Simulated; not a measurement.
Reactions of BFGeH6OSi (`BO[SiH2][GeH2][F]`).

Program: an electronic-structure code. Geometries: PBE0-D4/def2-TZVP. ΔE: electronic, gas phase. CCSD(T)/CBS adds triple-zeta CCSD(T) − MP2 to the extrapolated MP2 energy (def2 sets, frozen cores). This one scheme is used for every species. Elements past krypton have def2 core potentials. For Br, Ge, I outer-core shells are correlated without core-valence functions, which leaves a few kJ/mol of doubt a bond. Scalar relativity is left out up to krypton. One conformer a species, not always the lowest.

Question: Order these by ΔE at CCSD(T)/CBS, lowest first. (Estimate.)
A. `BO[SiH2][GeH2][F]` → `O[B](F)[GeH2][SiH3]`
B. `BO[SiH2][GeH2][F]` + `[NH2][AlH][Br]` → `[NH2][AlH][GeH2][F]` + `BO[SiH2]Br`
C. `BO[SiH2][GeH2][F]` → `BO[SiH3]` + `[F][GeH]`
D. `BO[SiH2][GeH2][F]` + HI → `[F][GeH2][I]` + `BO[SiH3]`
E. `BO[SiH2][GeH2][F]` + `OCS` → `BSCO` + `O[SiH2][GeH2][F]`
F. `BO[SiH2][GeH2][F]` + `CN(C)[SiH]` → `BO[SiH2][GeH3]` + `CN(C)[Si]F`
G. `BO[SiH2][GeH2][F]` → `BO[SiH2]F` + `[GeH2]`
H. `BO[SiH2][GeH2][F]` + H₂S → `BO[SiH2]S` + `[F][GeH3]`

Answer: F (-133.7 kJ/mol), D (-80.3 kJ/mol), H (-60.5 kJ/mol), A (-25.6 kJ/mol), E (+21.0 kJ/mol), B (+45.3 kJ/mol), G (+73.4 kJ/mol), C (+117.7 kJ/mol).

Largest T1 diagnostic: 0.015, for `CN(C)[SiH]`.

Wall-clock times of runs on species here (2 to 11 atoms): PBE0-D4/def2-TZVP relaxation (20 runs), 0.6 s to 12 min each; PBE0-D4/def2-TZVP vibrational analysis (16 runs), 2.9 s to 2.5 min each. They ran on 2 to 4 threads of various AMD EPYC, Arm Neoverse and Intel Xeon processors (where recorded). Some hosts were shared with other jobs. The program was a development build.
